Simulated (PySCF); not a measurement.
Species: MnO4 (charge -1 and singlet state).
Numbering: `[O:1]=[Mn:2](=[O:3])(=[O:4])[O-:5]`

Geometry (PBE0-D3(BJ)/def2-TZVP, Å), atoms numbered from 1 in this order:
```
atom  x, y, z in Å
O1     0.335   -1.160    0.867
Mn2    0.170   -0.113   -0.310
O3    -0.374    1.257    0.270
O4    -0.856   -0.677   -1.377
O5     1.575    0.127   -1.001
```

Level: wB97X-D/pcSseg-2 in PySCF, non-relativistic, on one gas-phase PBE0-D3(BJ)/def2-TZVP geometry that isn't relaxed in the solvent. The solvent is an IEF-PCM continuum (van der Waals radii × 1.2). Specific hydrogen bonds and non-electrostatic terms are outside this model.

Gas phase at wB97X-D/pcSseg-2: HOMO -5.02 eV, LUMO 3.33 eV.

What does the continuum do to the energy and the frontier levels at wB97X-D/pcSseg-2 in chloroform?

```
   solvent      ε  E(solvent) − E(gas) (kcal/mol)  polarisation term (kcal/mol)  distortion of the solute (kcal/mol)  HOMO (eV)  LUMO (eV)
chloroform  4.711                          -44.20                        -44.22                                 0.02      -8.90      -0.55
```

Polarisation term: ½ Σ q·V over the induced surface charges. Distortion: the rise of the solute's own energy as its density leaves the gas-phase optimum.

Which radius a makes Born's formula ΔE = −(q²/2a)(1 − 1/ε) give the value in chloroform?

a = q²(1 − 1/ε)/(2|ΔE|) = 2.96 Å, with q = -1 e and |ΔE| = 0.0704 Eh; the farthest nucleus lies 1.58 Å from the centroid of the nuclei. The formula assumes a point charge at the centre of a sphere.

wB97X-D is run here without its empirical dispersion term; that term would change no orbital, density or response property at a fixed geometry.
The closed-shell solution of the metal species wasn't tested for stability.

Time and hardware: of two timed runs behind this (wB97X-D/pcSseg-2 NMR shielding; inputs of 5 atoms), the shorter took 49 s of wall time and the longer 51 s, on one thread of Arm Neoverse N1. The hosts were shared with other jobs, which can slow a run.
